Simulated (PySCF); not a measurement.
A species of formula C4H7NS2Si has this rotational fingerprint, computed with wB97X-D/def2-SVPD in PySCF (dipole) on a GFN2-xTB geometry, gas phase:

- Rotational constants: A = 2477, B = 708.0, C = 636.7 MHz
- Dipole components: |μa| = 0.68 D, |μb| = 0.90 D, |μc| = 0.51 D
- Inertial defect: -124.09 u·Å²
- κ: -0.92

Problem. Which structure is it? (One computed conformer of each.)
A. `[CH2:1]=[N:2][Si@H:3]1[S:4][CH:5]=[C:6]([CH3:7])[S:8]1` with C1–N2–Si3–S4 126°
B. `[SiH3:1][S:2][CH2:3][c:4]1[cH:5][n:6][s:7][cH:8]1` with Si1–S2–C3–C4 63°, S2–C3–C4–C5 -103°
C. `[CH3:1][Si@@H:2]1[S:3][CH2:4][C@H:5]([C:6]#[N:7])[S:8]1` with C1–Si2–S3–C4 -126°, Si2–S3–C4–C5 38°, S3–C4–C5–C6 61°, C4–C5–S8–Si2 45°
D. `[SiH3:1][CH2:2][S:3][c:4]1[cH:5][cH:6][s:7][n:8]1` with Si1–C2–S3–C4 180°, C2–S3–C4–C5 180°
E. `[CH3:1][S:2][S:3]/[CH:4]=[CH:5]\[SiH2:6][C:7]#[N:8]` with C1–S2–S3–C4 85°, S2–S3–C4–C5 -143°, C4–C5–Si6–C7 55°
F. `[NH2:1][c:2]1[cH:3][cH:4][s:5][c:6]1[S:7][SiH3:8]` with S5–C6–S7–Si8 -77°

Solution. B. It is [SiH3]SCc1cnsc1, a near-prolate asymmetric top, point group C1. The candidates at the same level (rigid rotor, commonest isotopes):

```json
{"SMILES": "CSS/C=C\\[SiH2]C#N", "A (MHz)": "1880", "B (MHz)": "821.8", "C (MHz)": "646.4", "μa (D)": "1.15", "μb (D)": "2.29", "μc (D)": "1.56", "Δ (u·Å²)": "-101.92", "point group": "C1", "rotor": "asymmetric top"}
{"SMILES": "Nc1ccsc1S[SiH3]", "A (MHz)": "1893", "B (MHz)": "948.1", "C (MHz)": "744.5", "μa (D)": "0.97", "μb (D)": "1.17", "μc (D)": "0.88", "Δ (u·Å²)": "-121.29", "point group": "C1", "rotor": "asymmetric top"}
{"SMILES": "C=N[Si@H]1SC=C(C)S1", "A (MHz)": "2147", "B (MHz)": "921.6", "C (MHz)": "703.4", "μa (D)": "1.30", "μb (D)": "0.55", "μc (D)": "0.32", "Δ (u·Å²)": "-65.30", "point group": "C1", "rotor": "asymmetric top"}
{"SMILES": "[SiH3]CSc1ccsn1", "A (MHz)": "3895", "B (MHz)": "552.4", "C (MHz)": "488.0", "μa (D)": "1.00", "μb (D)": "0.55", "μc (D)": "0.00", "Δ (u·Å²)": "-8.94", "point group": "Cs", "rotor": "near-prolate asymmetric top"}
{"SMILES": "C[Si@@H]1SC[C@H](C#N)S1", "A (MHz)": "1431", "B (MHz)": "1181", "C (MHz)": "1069", "μa (D)": "0.89", "μb (D)": "0.86", "μc (D)": "2.53", "Δ (u·Å²)": "-308.63", "point group": "C1", "rotor": "asymmetric top"}
{"SMILES": "[SiH3]SCc1cnsc1", "A (MHz)": "2477", "B (MHz)": "708.0", "C (MHz)": "636.7", "μa (D)": "0.68", "μb (D)": "0.90", "μc (D)": "0.51", "Δ (u·Å²)": "-124.09", "point group": "C1", "rotor": "near-prolate asymmetric top"}
```

`Nc1ccsc1S[SiH3]` has B 34 % too high; `[SiH3]CSc1ccsn1` has A 57 % too high; `C[Si@@H]1SC[C@H](C#N)S1` has C 68 % too high; `C=N[Si@H]1SC=C(C)S1` has B 30 % too high; `CSS/C=C\[SiH2]C#N` has A 24 % too low. No structure here is proved a minimum.

Cost: 6 timed runs behind this (TDDFT wB97X-D/def2-SVPD; inputs of 15 atoms) took 2.2 to 3.7 min of wall time each (median 2.6 min), on one thread of Intel Xeon at 2.5 GHz. The hosts were shared with other jobs.
